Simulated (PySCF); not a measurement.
Species: C6H6F2.
SMILES: `FC1=C(F)CCC=C1`

The closed-shell ground state was solved at several levels (PySCF, density fitting, gas phase, non-relativistic). One conformer (not necessarily the lowest) at the PBE0-D3(BJ)/def2-SVP geometry, without solvent, vibrations or thermal averaging.

| level | basis functions | HOMO (eV) | LUMO (eV) | gap (eV) | dipole (D) |
| --- | --- | --- | --- | --- | --- |
| B3LYP/pcSseg-1 | 166 | -6.06 | -1.15 | 4.91 | 2.88 |
| CAM-B3LYP/def2-SVPD | 214 | -7.61 | 0.10 | 7.71 | 3.14 |
| PBE0/pcSseg-1 | 166 | -6.26 | -0.95 | 5.31 | 2.92 |

Q: Estimate the row for B3LYP/pcJ-1, a basis of 276 functions; the other rows only guide the guess.

A: HOMO -6.05 eV, LUMO -1.14 eV, gap 4.91 eV, dipole 2.92 D.

Q: How far do the dipole and the HOMO energy spread over the levels?

A: The dipole runs from 2.88 to 3.14 D (mean 2.96 D) and the HOMO from -7.61 to -6.05 eV.

Run times: 4 timed runs behind this (inputs of 14 atoms) took 34 s to 2.5 min of wall time each, on one thread of Arm Neoverse N1. The hosts were shared with other jobs, which can slow a run.
